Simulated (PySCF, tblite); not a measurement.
Isomers of C5H4N3 (doublet state). Calculated harmonic vibrations of the isolated species, GFN2-xTB (tblite), most abundant isotopes, no scaling. Errors from tens to a few hundred cm⁻¹ against measured bands are possible. One conformer each. Open shells enter through the occupations alone, without spin polarisation, and single modes of such species can be off by tens of per cent.

Electronic energies: B3LYP/pcH-1 single points on the GFN2-xTB geometries (PySCF, gas phase).

```csv
SMILES,"electronic energy, lowest = 0 (kcal/mol)"
N#C/[C]=C(/C#N)CN,34.9
N#C/C=C(\C#N)[CH]N,0.0
[CH2]n1ccnc1C#N,8.5
N#C/C=C(\C#N)C[NH],31.5
```

**Question.** How do GFN2-xTB zero-point energies change the relative energies?

**Answer.** 
```json
{"SMILES": "N#C/C=C(\\C#N)[CH]N", "ZPE (kcal/mol)": "49.5", "of it from modes above 1550 cm⁻¹": "27.8", "electronic (kcal/mol)": "0.0", "with ZPE, lowest = 0 (kcal/mol)": "0.0", "lowest mode (cm⁻¹)": "96", "rings": "0"}
{"SMILES": "[CH2]n1ccnc1C#N", "ZPE (kcal/mol)": "51.1", "of it from modes above 1550 cm⁻¹": "21.5", "electronic (kcal/mol)": "8.5", "with ZPE, lowest = 0 (kcal/mol)": "10.1", "lowest mode (cm⁻¹)": "141", "rings": "1"}
{"SMILES": "N#C/C=C(\\C#N)C[NH]", "ZPE (kcal/mol)": "48.5", "of it from modes above 1550 cm⁻¹": "26.0", "electronic (kcal/mol)": "31.5", "with ZPE, lowest = 0 (kcal/mol)": "30.4", "lowest mode (cm⁻¹)": "65", "rings": "0"}
{"SMILES": "N#C/[C]=C(/C#N)CN", "ZPE (kcal/mol)": "50.1", "of it from modes above 1550 cm⁻¹": "27.4", "electronic (kcal/mol)": "34.9", "with ZPE, lowest = 0 (kcal/mol)": "35.5", "lowest mode (cm⁻¹)": "36", "rings": "0"}
```

The zero-point energies span 2.6 kcal/mol, from `N#C/C=C(\C#N)C[NH]` to `[CH2]n1ccnc1C#N`. The order is unchanged.

**Question.** And how do the electronic energies of GFN2-xTB itself compare?

**Answer.** `N#C/C=C(\C#N)[CH]N` 30.6; `[CH2]n1ccnc1C#N` 0.0; `N#C/C=C(\C#N)C[NH]` 67.4; `N#C/[C]=C(/C#N)CN` 60.7 kcal/mol, lowest = 0. Against the energies above, taken from the same isomer `N#C/C=C(\C#N)[CH]N`, the largest difference is 39.1 kcal/mol.

**Question.** What do entropy and thermal enthalpy add at 298.15 K and 1 bar (rigid rotor, harmonic oscillator, one conformer each)?

**Answer.** 
| SMILES | point group | symmetry number | S (cal/(mol K)) | H − H(0) (kcal/mol) | ZPE + H − H(0) − TS (kcal/mol) |
| --- | --- | --- | --- | --- | --- |
| N#C/C=C(\C#N)[CH]N | Cs | 1 | 93.3 | 6.19 | 27.9 |
| [CH2]n1ccnc1C#N | Cs | 1 | 82.6 | 4.87 | 31.4 |
| N#C/C=C(\C#N)C[NH] | Cs | 1 | 92.2 | 5.94 | 26.9 |
| N#C/[C]=C(/C#N)CN | C1 | 1 | 95.3 | 6.12 | 27.8 |

S holds R ln(2S + 1) for the spin.

Wall times with 12 atoms in the input: PySCF (4 runs), 42 to 70 s each. They ran on one thread of various Arm Neoverse processors. The hosts were shared with other jobs.
